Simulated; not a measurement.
The numbers below are computed, except where a source is named.
Q: Spin polarisation of the 5f7 shell in neutral curium. Start: [Rn] 5f(up 3.5, down 3.5) 6d(up 0.5, down 0.5) 7s2; electrons of 5f are moved from spin down to spin up, other shells keep equal spins. Code: a radial shooting solver on a logarithmic mesh with Libxc functionals. Model: scalar-relativistic Kohn-Sham, PBEsol, spin-polarised, spherical densities, finite nucleus; Fermi nuclear charge, rms radius of each element as measured or else 0.836 A^(1/3) + 0.57 fm. Estimate the energy gained and the exchange splitting at a moment of 7 Bohr magnetons.

A: At moment 7 the spin-polarisation energy is -6.897 eV and the 5f exchange splitting 3.947 eV, that is 0.564 eV per Bohr magneton; E = -I m^2/4 would give I = 0.563 eV.

Of two timed runs behind this, the shorter needed 0.46 s of wall time and the longer 0.49 s, on one thread (processor not recorded).
